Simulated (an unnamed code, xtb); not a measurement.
FH7NSiSn+: which of two structures lies lower

We compare a, `F[SiH2][NH2+][SnH3]`, a singlet, with b, a singlet given by its coordinates. Both are isolated ions in the gas phase, relaxed with PBE0-D3(BJ)/def2-SVP; the shapes shown needn't be the lowest conformers.

a (Å):

```xyz
11

F    -0.5428   -0.9818    2.3503
N    -0.9374    1.0219    0.6504
Si   -0.9970   -0.8064    0.8094
Sn    0.2403    2.0300    2.3099
H     0.0302   -1.3332   -0.1079
H    -2.3933   -1.2402    0.6218
H    -1.8782    1.4325    0.6608
H    -0.5242    1.3112   -0.2436
H     1.6675    1.1246    2.2389
H    -0.8181    1.7961    3.6069
H     0.2878    3.5820    1.6242
```

b (Å):

```xyz
11

F    -0.6385   -0.0856   -0.8069
N     2.1338   -0.4597    0.2673
Si   -1.9330   -0.2076   -1.9099
Sn    0.4810    1.1086    0.8900
H     1.8512   -0.8943   -0.6156
H     3.0471   -0.0285    0.0993
H     1.1397    2.0795   -0.4410
H     2.2745   -1.2158    0.9420
H    -2.2422   -1.6542   -1.9497
H    -1.3896    0.3326   -3.1767
H    -3.0029    0.6240   -1.3117
```

Close contacts (Å): F1–Si3 1.71, F1–Sn4 2.36, N2–Sn4 2.36, N2–H5 1.02, N2–H6 1.02, N2–H8 1.02, Si3–H9 1.48, Si3–H10 1.48, Si3–H11 1.48, Sn4–H7 1.77.

Problem. Which of the two would you expect CCSD(T)/def2-SVP + ΔMP2/def2-TZVPP electronic energies to favour?

Solution. Structure b; the calculation gives E(b) − E(a) = −13.9 kJ/mol.

Level by level:

```json
{"level": "PBE0-D3(BJ)/def2-SVP", "geometry": "PBE0-D3(BJ)/def2-SVP", "E(b) − E(a) (kJ/mol)": "−26.4", "departure from the last row (kJ/mol)": "−12.6", "job, with rough time for the two": "optimisation, 2.1 min"}
{"level": "HF/def2-SVP", "geometry": "PBE0-D3(BJ)/def2-SVP", "E(b) − E(a) (kJ/mol)": "−40.5", "departure from the last row (kJ/mol)": "−26.7", "job, with rough time for the two": "part of the CCSD(T) run"}
{"level": "MP2/def2-SVP", "geometry": "PBE0-D3(BJ)/def2-SVP", "E(b) − E(a) (kJ/mol)": "−17.3", "departure from the last row (kJ/mol)": "−3.5", "job, with rough time for the two": "part of the CCSD(T) run"}
{"level": "CCSD(T)/def2-SVP", "geometry": "PBE0-D3(BJ)/def2-SVP", "E(b) − E(a) (kJ/mol)": "−29.6", "departure from the last row (kJ/mol)": "−15.7", "job, with rough time for the two": "single point"}
{"level": "CCSD(T)/def2-SVP + ΔMP2/def2-TZVPP", "geometry": "PBE0-D3(BJ)/def2-SVP", "E(b) − E(a) (kJ/mol)": "−13.9", "departure from the last row (kJ/mol)": "", "job, with rough time for the two": "single point, 47 s"}
```

None of the levels shown reverses the order. The largest departure from CCSD(T)/def2-SVP + ΔMP2/def2-TZVPP is that of HF/def2-SVP, 26.7 kJ/mol. Levels run at GFN2-xTB geometries aren't shown. The last row adds to CCSD(T) the change of the MP2 difference between the two basis sets, here +15.7 kJ/mol, a large step that makes the value less sure.

With harmonic frequencies from PBE0-D3(BJ)/def2-SVP (ideal gas, rigid rotor, one conformer each, 298.15 K, 1 atm): on the last row, ΔE + ΔZPE = −7.2 kJ/mol. A mode under 50 cm⁻¹ makes harmonic enthalpies and free energies unreliable, so none is given.

The correlated steps freeze 11 core orbitals; the filled d shell of Sn is correlated, in a basis made for valence electrons. Atoms past krypton carry core potentials in the def2 sets and no spin–orbit term is included. Programs: unnamed code; the last row on 2 threads of Arm Neoverse V1 on a shared host.

Cost: 14 timed runs behind this (inputs of 11 atoms), on 2 threads of Arm Neoverse V1. The machines were shared, so the times are rough. The unnamed code was a development build.
